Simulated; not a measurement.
C₁₀H₁₄Br₂MnO₄⁺, that is cis-MnBr2(acac)2 with one electron fewer. Charge 1, multiplicity 3. Geometry PBE-D4/def2-SVP, that of the neutral quartet; atoms count from 1.

```xyz
31

Mn    1.046   -0.532   -0.417
Br    1.832   -0.990   -2.604
Br    2.929   -1.430    0.707
O    -0.539    0.334   -1.187
C    -1.566   -0.249   -1.681
C    -2.540    0.667   -2.378
C    -1.812   -1.637   -1.614
C    -0.966   -2.537   -0.938
C    -1.315   -3.999   -0.837
O     0.141   -2.219   -0.369
H    -3.492    0.164   -2.627
H    -2.734    1.556   -1.745
H    -2.068    1.035   -3.314
H    -2.732   -2.027   -2.067
H    -2.328   -4.219   -1.221
H    -1.230   -4.326    0.218
H    -0.568   -4.582   -1.414
O     1.858    1.203   -0.427
C     1.950    2.036    0.547
C     2.798    3.245    0.247
C     1.336    1.880    1.803
C     0.479    0.802    2.114
C    -0.188    0.719    3.464
O     0.207   -0.165    1.320
H     2.756    4.002    1.051
H     3.849    2.915    0.108
H     2.475    3.693   -0.714
H     1.491    2.658    2.560
H    -0.079    1.651    4.048
H     0.270   -0.120    4.030
H    -1.261    0.473    3.336
```

Single mean-field runs in def2-TZVP are fitted with def2-universal-jkfit. The charge 1 triplet is spin-contaminated (final ⟨S²⟩ up to 3.22, 2.00 for a pure state).

Q: Estimate the Mulliken populations of the heavy atoms from the PBE0/def2-TZVP orbitals of the program.

A: 
| atom | charge (e) | spin (α − β) | d electrons |
| --- | --- | --- | --- |
| Mn1 | 0.28 | 3.49 | 5.21 |
| Br2 | -0.04 | -0.34 | – |
| Br3 | -0.08 | -0.29 | – |
| O4 | -0.28 | -0.08 | – |
| C5 | 0.39 | 0.02 | – |
| C6 | -0.38 | -0.01 | – |
| C7 | -0.37 | -0.15 | – |
| C8 | 0.42 | 0.02 | – |
| C9 | -0.38 | -0.01 | – |
| O10 | -0.24 | -0.11 | – |
| O18 | -0.22 | -0.16 | – |
| C19 | 0.42 | 0.04 | – |
| C20 | -0.38 | -0.01 | – |
| C21 | -0.33 | -0.30 | – |
| C22 | 0.38 | 0.07 | – |
| C23 | -0.38 | -0.01 | – |
| O24 | -0.23 | -0.19 | – |
Mulliken values depend strongly on the basis.

Q: Where does the spin sit?

A: Summed by element: Mn 3.49, Br -0.63, O -0.54, C -0.34, H 0.02, of 2 unpaired in all. Largest on single atoms: Mn1 3.49, Br2 -0.34, C21 -0.30.

Q: And the Mayer bond orders between heavy atoms (over 0.3)?

A: Mn1–Br2 1.01 (2.37 Å); Mn1–Br3 1.03 (2.37 Å); Mn1–O4 0.61 (1.96 Å); Mn1–O10 0.72 (1.92 Å); Mn1–O18 0.67 (1.92 Å); Mn1–O24 0.59 (1.96 Å); O4–C5 1.39 (1.28 Å); C5–C6 0.98 (1.51 Å); C5–C7 1.31 (1.41 Å); C7–C8 1.34 (1.41 Å); C8–C9 0.99 (1.51 Å); C8–O10 1.33 (1.28 Å); O18–C19 1.39 (1.28 Å); C19–C20 0.99 (1.51 Å); C19–C21 1.29 (1.41 Å); C21–C22 1.29 (1.41 Å); C22–C23 0.98 (1.51 Å); C22–O24 1.41 (1.28 Å).
